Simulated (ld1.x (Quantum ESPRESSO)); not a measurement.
Pseudopotential generation for Ni: PAW, PBE, scalar-relativistic.

```json
{"Element": "nickel", "Generator": "ld1.x (Quantum ESPRESSO) 7.5", "Type": "PAW", "Functional": "PBE", "Relativity": "scalar-relativistic", "Frozen core": "[Ar]", "Valence charge": "10", "Reference configuration": "3d7 4s0 4p0 (charge +3)", "Partial waves": "4s (bound, empty): rcut 1.40, rcutus 1.70 bohr; 4s channel at -1.5 Ry: rcut 1.40, rcutus 1.70 bohr; 4p (bound, empty): rcut 1.65, rcutus 2.10 bohr; 4p channel at 0.2 Ry: rcut 1.65, rcutus 2.10 bohr; 3d (bound): rcut 0.90, rcutus 1.10 bohr; 3d channel at -0.3 Ry: rcut 0.90, rcutus 1.10 bohr", "Local potential": "all-electron potential smoothed inside 1.40 bohr (lloc = -1)", "Core correction": "Bessel-smoothed model core inside 1.00 bohr", "Augmentation charge": "PSQ, radius 0.90 bohr"}
```

All-electron outer shells of the reference configuration (PBE, scalar-relativistic, ld1.x):

```tsv
shell	level (eV)	outermost node (bohr)	outermost maximum (bohr)
3p	-110.71	0.27	0.64
3d	-47.06	–	0.62
4s	-33.48	0.90	1.88
4p	-25.45	0.96	2.15
```

Estimate the cutoffs (Ry, on a coarse ladder) from which the occupation-weighted sum of valence levels, in a spherical-Bessel basis at the reference potential, stays within 10 and 1 mRy of its value at 400 Ry.

100 Ry and 160 Ry.

Does the potential have ghost states?

Ghost state, extra bound levels that the all-electron valence spectrum of the same l lacks: s at -80.8 eV. A true bound ghost makes a file unfit for plane-wave use.

Is the overlap operator S = 1 + Σ q|β⟩⟨β| positive definite (Bessel basis up to 400 Ry)?

Yes: its lowest eigenvalue is 0.54 (p channel).

Test run stopped at test 1 of 7 (negative rho).

Time and hardware: the run behind this took 2.6 s on one thread (processor not recorded).
